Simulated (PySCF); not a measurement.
The aim was a calculation of scandium atom (Sc), doublet with PySCF with CAMB3LYP/6-31G*.

Here is a job for PySCF.
```python
from pyscf import gto, scf, dft

mol = gto.M(
    atom='''
Sc    0.000000    0.000000    0.000000
''',
    basis='6-31g*',
    charge=0,
    spin=1,
    verbose=4,
)

mf = dft.UKS(mol)
mf.xc = 'camb3lyp'
mf.omega = 0
mf.kernel()
```

The log (banner, timings and long lists left out):

```
cycle= 8 E= -776.357882929269  delta_E= 0.00134  |g|= 0.0158  |ddm|= 0.168
cycle= 9 E= -776.358224766436  delta_E= -0.000342  |g|= 0.0133  |ddm|= 0.0327
cycle= 10 E= -776.357708791627  delta_E= 0.000516  |g|= 0.0131  |ddm|= 0.0661
cycle= 11 E= -776.357933948384  delta_E= -0.000225  |g|= 0.0101  |ddm|= 0.0376
cycle= 12 E= -776.357920286704  delta_E= 1.37e-05  |g|= 0.0103  |ddm|= 0.00954
cycle= 13 E= -776.357915649396  delta_E= 4.64e-06  |g|= 0.00911  |ddm|= 0.0173
cycle= 14 E= -776.35773423685  delta_E= 0.000181  |g|= 0.00862  |ddm|= 0.0193
cycle= 15 E= -776.357669758518  delta_E= 6.45e-05  |g|= 0.0074  |ddm|= 0.0454
cycle= 16 E= -776.35785756762  delta_E= -0.000188  |g|= 0.00751  |ddm|= 0.0182
cycle= 17 E= -776.357318733362  delta_E= 0.000539  |g|= 0.00697  |ddm|= 0.0497
cycle= 18 E= -776.356790655856  delta_E= 0.000528  |g|= 0.0069  |ddm|= 0.0913
cycle= 19 E= -776.357172556615  delta_E= -0.000382  |g|= 0.00898  |ddm|= 0.0401
cycle= 20 E= -776.3569245949  delta_E= 0.000248  |g|= 0.00865  |ddm|= 0.0603
cycle= 21 E= -776.357535775982  delta_E= -0.000611  |g|= 0.0114  |ddm|= 0.0662
cycle= 22 E= -776.356765906468  delta_E= 0.00077  |g|= 0.00781  |ddm|= 0.122
cycle= 23 E= -776.356962694934  delta_E= -0.000197  |g|= 0.00985  |ddm|= 0.023
cycle= 24 E= -776.356381870664  delta_E= 0.000581  |g|= 0.00241  |ddm|=  0.1
cycle= 25 E= -776.356388213945  delta_E= -6.34e-06  |g|= 0.00214  |ddm|= 0.0133
cycle= 26 E= -776.356393501921  delta_E= -5.29e-06  |g|= 0.00221  |ddm|= 0.00258
cycle= 27 E= -776.356387388688  delta_E= 6.11e-06  |g|= 0.00238  |ddm|= 0.0157
cycle= 28 E= -776.356400051498  delta_E= -1.27e-05  |g|= 0.00281  |ddm|= 0.0109
cycle= 29 E= -776.356385240507  delta_E= 1.48e-05  |g|= 0.00222  |ddm|= 0.0159
cycle= 30 E= -776.356371227478  delta_E= 1.4e-05  |g|= 0.0021  |ddm|= 0.014
cycle= 31 E= -776.356373004195  delta_E= -1.78e-06  |g|= 0.00216  |ddm|= 0.00311
cycle= 32 E= -776.356481352939  delta_E= -0.000108  |g|= 0.00455  |ddm|= 0.0301
cycle= 33 E= -776.356361996962  delta_E= 0.000119  |g|= 0.00163  |ddm|= 0.036
cycle= 34 E= -776.356363780049  delta_E= -1.78e-06  |g|= 0.00159  |ddm|= 0.00779
cycle= 35 E= -776.356364617178  delta_E= -8.37e-07  |g|= 0.00153  |ddm|= 0.00347
cycle= 36 E= -776.356364885935  delta_E= -2.69e-07  |g|= 0.00168  |ddm|= 0.00354
cycle= 37 E= -776.356367344484  delta_E= -2.46e-06  |g|= 0.00169  |ddm|= 0.00554
cycle= 38 E= -776.356364802601  delta_E= 2.54e-06  |g|= 0.00159  |ddm|= 0.00605
cycle= 39 E= -776.356367436625  delta_E= -2.63e-06  |g|= 0.00173  |ddm|= 0.00435
cycle= 40 E= -776.356382363908  delta_E= -1.49e-05  |g|= 0.00213  |ddm|= 0.00668
cycle= 41 E= -776.356373583796  delta_E= 8.78e-06  |g|= 0.00195  |ddm|= 0.0167
cycle= 42 E= -776.356351418552  delta_E= 2.22e-05  |g|= 0.00107  |ddm|= 0.0186
cycle= 43 E= -776.356347466987  delta_E= 3.95e-06  |g|= 0.000767  |ddm|= 0.00895
cycle= 44 E= -776.356346586483  delta_E= 8.81e-07  |g|= 0.000648  |ddm|= 0.0138
cycle= 45 E= -776.356346823339  delta_E= -2.37e-07  |g|= 0.000666  |ddm|= 0.000428
cycle= 46 E= -776.356345735022  delta_E= 1.09e-06  |g|= 0.000529  |ddm|= 0.00471
cycle= 47 E= -776.35634623029  delta_E= -4.95e-07  |g|= 0.000536  |ddm|= 0.00201
cycle= 48 E= -776.356346887795  delta_E= -6.58e-07  |g|= 0.000628  |ddm|= 0.0025
cycle= 49 E= -776.356346230681  delta_E= 6.57e-07  |g|= 0.000553  |ddm|= 0.00635
cycle= 50 E= -776.356345385463  delta_E= 8.45e-07  |g|= 0.000441  |ddm|= 0.00254
SCF not converged.
SCF energy = -776.356345385463 after 50 cycles  <S^2> = 0.75147787  2S+1 = 2.0014773
```

Q: Find the mistake and give the fix.

A: mf.omega = 0 was set on a range-separated functional. The run doesn't converge: `SCF not converged.`. Mend: drop the line.
```diff
 mf.xc = 'camb3lyp'
-mf.omega = 0
 mf.kernel()
```
The mended run converges to -760.58617 Eh.
